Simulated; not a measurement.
C$_{2}$H$_{3}$AlFNO, SMILES `[CH3][Al]([F])[N]=C=O`, relaxed with RKS PBE-D4/def2-SVP from a rough embedded geometry. The force threshold is 0.03 eV/Å; the program also tests the step.

The species carries charge 0 and has multiplicity 1.

Start:

```xyz
9

C    -1.172    0.340    0.761
Al    0.603    0.885    0.066
F     1.192    2.512    0.461
N     1.713   -0.226   -1.022
C     1.275   -1.455   -1.253
O     0.864   -2.601   -1.544
H    -1.810    0.038   -0.128
H    -0.999   -0.590    1.364
H    -1.665    1.097    1.295
```

| step | energy (eV) | largest force (eV/Å) | largest move (Å) |
| --- | --- | --- | --- |
| 1 | -14955.4179 | 5.250 | 0.000 |
| 2 | -14956.1844 | 1.412 | 0.143 |
| 3 | -14956.3047 | 0.599 | 0.062 |
| 4 | -14956.3309 | 0.438 | 0.049 |
| 5 | -14956.3725 | 0.865 | 0.195 |
| 6 | -14956.4177 | 0.185 | 0.187 |
| 7 | -14956.4434 | 0.724 | 0.197 |
| 8 | -14956.4597 | 1.014 | 0.196 |
| 9 | -14956.4915 | 0.414 | 0.200 |
| 10 | -14956.4988 | 0.791 | 0.085 |
| 11 | -14956.5041 | 0.578 | 0.116 |
| 12 | -14956.5075 | 0.308 | 0.021 |
| 13 | -14956.5104 | 0.024 | 0.037 |

End:

```xyz
9

C    -1.345    0.537    0.923
Al    0.394    0.670    0.078
F     1.329    2.057    0.177
N     1.099   -0.676   -0.856
C     1.586   -1.589   -1.490
O     2.054   -2.482   -2.106
H    -2.130    0.329    0.166
H    -1.364   -0.308    1.643
H    -1.622    1.462    1.465
```

Hardware: 4 threads of an INTEL XEON PLATINUM 8581C on a shared host. Wall time 8 s, peak host memory 0.2 GiB.

Hardware for the timed runs behind this: 4 threads of Intel Xeon Platinum 8581C. The machines were shared with other jobs. The program was a development build.
